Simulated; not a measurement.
Results of a calculation; reference values are marked as such.
Problem. Level of theory: scalar-relativistic Kohn-Sham, PBE, spin-polarised, spherical densities, finite nucleus; open shells are filled with parallel spins first (spin-orbit coupling, left out, can overturn this in heavy ions); Fermi nuclear charge, rms radius of each element as measured or else 0.836 A^(1/3) + 0.57 fm (a radial shooting solver on a logarithmic mesh with Libxc functionals). Each species is in its NIST ground configuration. Rank Sr, Ca, Mg, Ba, Ra, Be by radius at which the density is 0.001 e/bohr^3 (bohr), largest first.

Solution. Ba 5.51, Ra 5.51, Sr 5.26, Ca 5.08, Mg 4.52, Be 4.12.

Timing: 12 timed runs behind this needed 0.07 to 0.48 s of wall time each (median 0.23 s), on one thread (processor not recorded).
